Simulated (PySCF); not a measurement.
# Rn²⁺: excitation energy

Rn²⁺ [Xe] 4f14 5d10 6s2 6p4 (3P) → Rn²⁺ [Xe] 4f14 5d10 6s1 6p5 (3P), as a difference of total energies. Calculation: PySCF 2.14, in x2c-TZVPPall (11s7p6d3f, 83 functions); the spin-free X2C one-electron Hamiltonian (Gaussian nucleus). Correlated levels: valence and next inner shell: [Kr] 4d10 4f14 frozen. The calculations carry no spin-orbit coupling.

```json
{"method": "UHF", "excitation energy (eV)": "16.563"}
{"method": "MP2 (valence and next inner shell)", "excitation energy (eV)": "15.397"}
{"method": "SCS-MP2 (valence and next inner shell)", "excitation energy (eV)": "15.257"}
{"method": "CCSD (valence and next inner shell)", "excitation energy (eV)": "14.816"}
{"method": "CCSD(T) (valence and next inner shell)", "excitation energy (eV)": "14.062"}
```

Q: How much does correlation contribute at CCSD(T) (valence and next inner shell)?

A: 14.062 − (16.563) = -2.501 eV, measured against UHF.

Spin-orbit coupling is strong in these open shells (close to jj coupling). The scalar numbers leave it out and a first-order estimate fails, so it can dominate the gap to the real levels.

The coupled-cluster amplitudes are large for the upper state (T1 above 0.03 or a double amplitude above 0.15), so a single reference is strained.
